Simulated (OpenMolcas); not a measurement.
Pa4+ in Cs2ZrCl6: curves along the breathing mode

Pa4+ with its 6 nearest chloride ions, on the Zr site of Cs2ZrCl6 (a = 10.407 Å, distance in the model lattice 2.446 Å). The rest of the host is ab initio model potentials to 7.6 Å and point charges beyond; the distance is set by hand and nothing relaxes. Ligand basis ANO-RCC-VDZP.

```json
{
  "Program": "OpenMolcas",
  "Method": "CASSCF",
  "Basis": "ANO-RCC-VDZP [8s7p5d3f1g]",
  "Scalar Hamiltonian": "DKH2, point nucleus",
  "Active space": "1 electron in 7 orbitals (5f)",
  "State averaging": "2S+1 = 2 odd, 7 roots",
  "Spin-orbit coupling": "RASSI with atomic mean-field integrals over the reference wave functions"
}
```

Spin-free energies (labels of O, the rotations of Oh) in cm-1 above the lowest fitted minimum, as all ligands move together:

```json
{"R (Å)": "2.414", "2A2": "16480", "2T2": "18680", "2T1": "22550"}
{"R (Å)": "2.471", "2A2": "7460", "2T2": "9380", "2T1": "12900"}
{"R (Å)": "2.528", "2A2": "2200", "2T2": "3900", "2T1": "7110"}
{"R (Å)": "2.585", "2A2": "120", "2T2": "1630", "2T1": "4550"}
{"R (Å)": "2.642", "2A2": "690", "2T2": "2050", "2T1": "4720"}
{"R (Å)": "2.699", "2A2": "3480", "2T2": "4720", "2T1": "7150"}
{"R (Å)": "2.756", "2A2": "8120", "2T2": "9250", "2T1": "11490"}
```

Cubic fits give the following; the wavenumber is harmonic, with the mass of all moving ligands, small differences in it between states hang on the degree of the fit, a number in brackets counts states of one label, and the table is a selection of at most 14 states with clean curves.

| State | R0 (Å) | Breathing mode (cm-1) | Minimum (cm-1) |
| --- | --- | --- | --- |
| 2A2 | 2.600 | 355 | 0 |
| 2T2 | 2.603 | 355 | 1470 |
| 2T1 | 2.609 | 354 | 4290 |

For an f ion spin-orbit coupling outweighs the ligand field, so these spin-free curves are not those of observable levels.

No measured value stands beside these numbers.

Timing: 7 timed runs behind this (inputs of 15 atoms) took 23 to 33 s of wall time each (median 31 s), on one thread of Arm Neoverse V1 or Arm Neoverse V2. Launch command: `OMP_NUM_THREADS=1 MOLCAS_MEM=2457 MOLCAS_PROJECT=a pymolcas a.inp > a.log`. The machines were shared, so the times are rough.
